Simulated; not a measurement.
Reactions of H5OPSi (`[SiH3]OP`).

Isolated molecules relaxed with PBE0-D4/def2-TZVP; ΔE leaves out vibrations. CBS: MP2 limit from def2 TZ/QZ plus the TZ coupled-cluster correction, frozen cores. This one scheme is used for every species. Functionals use def2-TZVPP. For As, Se outer-core shells are correlated without core-valence functions, which leaves a few kJ/mol of doubt a bond. Scalar relativity is left out up to krypton. One conformer a species, not always the lowest.

```tsv
reaction	B2PLYP (eV)	MP2/CBS(def2) (eV)	ωB97M-V (eV)	CCSD(T)/CBS(def2) (eV)
`[SiH3]OP` + H₂Se → `P[SeH]` + silanol	-0.29	-0.36	-0.27	-0.31
`[SiH3]OP` + CH₃NH₂ → `CNP` + silanol	0.11	0.07	0.10	0.10
`[SiH3]OP` + `O[AsH2]` → `PO[AsH2]` + silanol	0.03	0.00	0.03	0.02
`[SiH3]OP` + `[NH2][ZnH]` → `P[NH][ZnH]` + silanol	0.02	-0.01	0.02	0.01
`[SiH3]OP` + `PBS` → `PBSP` + silanol	-0.13	-0.23	-0.13	-0.18
`[SiH3]OP` + `[AlH2][SiH3]` → `[SiH3][AlH][PH2]` + silanol	-0.68	-0.76	-0.66	-0.74
```

Largest T1 diagnostic: 0.016, for `PBSP`.

Wall times of runs on species here: PBE0-D4/def2-TZVP vibrational analysis (14 runs), 4.5 s to 3.3 min each. They ran on 2 threads of various AMD EPYC, Arm Neoverse and Intel Xeon processors (where recorded). Some shared hosts; development build.
